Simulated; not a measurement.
## Abstraction of Cl: C2HCl3Si + C4H9 → C2HCl2Si + C4H9Cl

Species: C2HCl3Si `C#C[Si](Cl)(Cl)Cl`, singlet; C4H9 `C[C](C)C`, doublet; C2HCl2Si `C#C[Si](Cl)Cl`, doublet; C4H9Cl (2-chloro-2-methylpropane) `CC(C)(C)Cl`, singlet. A radical takes Cl: the energy is the difference in strength between the Si–Cl bond broken and the C–Cl bond made.

Shapes, held fixed at every level: PBE0-D4/def2-TZVP. Programs: an electronic-structure code. The zero-point and thermal change to 298 K, harmonic and unscaled (PBE0-D4/def2-TZVP), is +6.0 kJ/mol.

| level | kind | ΔH(298 K) (kJ/mol) | less CCSD(T)/CBS estimate | core time (sum over the molecules) |
| --- | --- | --- | --- | --- |
| MP2/def2-SVP | perturbation theory | +108.4 | +0.4 | – |
| r2SCAN-D4/def2-TZVPP | meta-GGA | +115.8 | +7.8 | 65 s |
| BHLYP-D4/def2-TZVPP | global hybrid | +124.6 | +16.6 | 57 s |
| r2SCAN0-D4/def2-TZVPP | global hybrid | +120.3 | +12.3 | 84 s |
| wB97X-V/def2-TZVPP | range-separated hybrid | +113.7 | +5.7 | 1.8 min |
| CCSD(T)/def2-TZVPP | coupled cluster or CI | +105.2 | -2.8 | 24 min |
| CCSD/def2-TZVPP | coupled cluster or CI | +111.3 | +3.3 | – |
| CCSD(T)/CBS estimate | coupled cluster or CI | +108.0 | 0.0 | 29 min |

The highest level, CCSD(T)/CBS estimate, gives ΔH(298 K) = +108.0 kJ/mol; the levels span +105.2 to +124.6. The column of differences is taken from that level and isn't an error. No measured value is set beside it here. Spin contamination: C2HCl2Si (⟨S²⟩ up to 0.80). Open shells run unrestricted. The CBS estimate extrapolates MP2 from def2-TZVPP and def2-QZVPP and adds CCSD(T) − MP2 in the triple-zeta set, cores frozen. Core time is wall time times threads, on shared x86 and Arm servers, and rough.

Time and hardware: 28 of the runs behind this (inputs of 6 to 14 atoms) took 3 s to 11 min of wall time each (median 6.5 s), on 4 threads of various Arm Neoverse and Intel Xeon processors. Among them: BHLYP-D4/def2-TZVPP single point (4 runs), 3 to 6 s each; CCSD(T)/def2-TZVPP single point (4 runs), 1.8 to 11 min each. The times give a sense of scale, and aren't a controlled comparison. The hosts were shared with other jobs. The program was a development build.
